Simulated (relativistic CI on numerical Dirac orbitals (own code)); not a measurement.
Inner-shell lines of Bh74+

These numbers are calculated, not measured: Dirac-Coulomb-Breit CI, orbitals from a KLI potential per configuration, model QED, unscaled Slater integrals (own radial code, finite nucleus).

Configurations in the expansion (outside the closed core 2s2 2p6 3s2 3p6 3d10): 1s2.4s2.4p3, 1s.4s2.4p4, 1s.4s2.4p3.5p, 1s2.4s.4p4, 1s.4s.4p5, 1s.4s.4p4.5p. Levels of other configurations are missing.

The table holds the strongest lines. The upper levels have an inner-shell vacancy. Auger decay, open to those above the ionisation limit, is not computed, and radiative decays to configurations outside the model are missing too. Absolute energies can be off by a few tenths of a per cent, so close lines can change order. LS names give the leading component, which can be well under half, for lower levels too. Brackets number the levels in order of energy.

```tsv
E (eV)	Upper	Lower	A (s⁻¹)	gA (s⁻¹)
167405.9	1s.4s2.4p4 4P_5/2 [14]	1s2.4s2.4p3 2D°_5/2 [3]	1.94e+15	1.16e+16
167414.2	1s.4s2.4p4 2P_3/2 [15]	1s2.4s2.4p3 2D°_5/2 [3]	3.46e+15	1.39e+16
167414.9	1s.4s2.4p4 4P_5/2 [14]	1s2.4s2.4p3 4S°_3/2 [2]	2.25e+15	1.35e+16
168129.1	1s.4s2.4p4 4P_5/2 [14]	1s2.4s2.4p3 2P°_3/2 [1]	1.74e+15	1.04e+16
168136.9	1s.4s.4p5 2P°_3/2 [22]	1s2.4s.4p4 2S_1/2 [6]	3.25e+15	1.30e+16
168137.4	1s.4s2.4p4 2P_3/2 [15]	1s2.4s2.4p3 2P°_3/2 [1]	1.02e+16	4.07e+16
168148.6	1s.4s2.4p4 2S_1/2 [16]	1s2.4s2.4p3 2P°_3/2 [1]	5.11e+15	1.02e+16
168149.8	1s.4s.4p5 4P°_5/2 [21]	1s2.4s.4p4 4P_5/2 [5]	4.90e+15	2.94e+16
168155.2	1s.4s2.4p4 4P_3/2 [17]	1s2.4s2.4p3 2D°_5/2 [3]	4.14e+15	1.66e+16
168158.3	1s.4s2.4p4 2D_5/2 [19]	1s2.4s2.4p3 2D°_5/2 [3]	4.82e+15	2.89e+16
168166.6	1s.4s2.4p4 2P_1/2 [18]	1s2.4s2.4p3 4S°_3/2 [2]	8.44e+15	1.69e+16
168167.0	1s.4s.4p5 2P°_3/2 [22]	1s2.4s.4p4 4P_5/2 [5]	7.96e+15	3.18e+16
168175.1	1s.4s2.4p4 2D_3/2 [20]	1s2.4s2.4p3 2D°_5/2 [3]	3.99e+15	1.60e+16
168184.1	1s.4s2.4p4 2D_3/2 [20]	1s2.4s2.4p3 4S°_3/2 [2]	3.59e+15	1.44e+16
170429.2	1s.4s2.4p3.5p 2D_5/2 [36]	1s2.4s2.4p3 2P°_3/2 [1]	2.72e+15	1.63e+16
170440.2	1s.4s.4p4.5p 4P°_5/2 [84]	1s2.4s.4p4 4P_5/2 [5]	2.93e+15	1.76e+16
170447.0	1s.4s.4p4.5p 4D°_7/2 [85]	1s2.4s.4p4 4P_5/2 [5]	1.95e+15	1.56e+16
170456.0	1s.4s2.4p3.5p 4P_5/2 [68]	1s2.4s2.4p3 4S°_3/2 [2]	2.60e+15	1.56e+16
170461.5	1s.4s2.4p3.5p 2D_5/2 [72]	1s2.4s2.4p3 2D°_5/2 [3]	2.33e+15	1.40e+16
170466.4	1s.4s2.4p3.5p 2F_7/2 [74]	1s2.4s2.4p3 2D°_5/2 [3]	2.17e+15	1.74e+16
```

The calculation behind this took 0.32 s on one thread (processor not recorded).
